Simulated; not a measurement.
Task: Coulomb parameter of the 5d shell of the rhenium ion Re2+ in the model configuration [Xe] 4f14 5d3.5 6s1.5, as a second difference U = [E(n + 0.5) + E(n - 0.5) - 2 E(n)] / (0.5)^2 with all orbitals relaxed. "Bare": the charge of the atom changes with n. "Screened": the 6s shell takes up the change at fixed total charge, which measures U(5d,5d) + U(6s,6s) - 2 U(5d,6s). All-electron calculation, scalar-relativistic Kohn-Sham, r2SCAN, spin-unpolarised, spherical densities, finite nucleus; meta-GGA in the generalised Kohn-Sham scheme; Fermi nuclear charge, rms radius 5.3698 fm. Program: a radial shooting solver on a logarithmic mesh with Libxc functionals. Estimate both.

Result: U(bare) = 11.507 eV, U(screened by 6s) = 0.732 eV, against the Slater integral F0(5d,5d) = 14.481 eV with frozen orbitals.

Time and hardware: 5 timed runs behind this took 0.14 to 0.15 s of wall time each (median 0.14 s), on one thread (processor not recorded).
